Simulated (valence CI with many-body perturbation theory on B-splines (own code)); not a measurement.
Which ion has this spectrum?

A relativistic CI+MBPT calculation for an atom or ion with 40 electrons gives these levels (eV):

```csv
J,Parity,E,g
0,even,0.00,
1,even,198.65,1.49
4,even,207.87,1.04
2,even,211.22,1.16
3,even,213.23,1.08
2,even,403.18,1.36
0,even,404.08,
4,even,406.56,1.12
3,even,407.91,1.19
5,even,410.39,1.08
6,even,412.89,1.05
1,even,415.04,1.00
3,even,416.10,1.02
4,even,417.56,1.03
```

The energies are calculated, and their last digits are not significant.

Question: Which is it?
A. Og78+
B. Ts77+
C. Lv76+
D. Mc75+

Answer: A. Og78+, ground level (4d3/2^4) J=0.

Cost: the run behind this took 37 s on one thread of Intel Xeon at 2.3 GHz. The host was shared with other jobs.
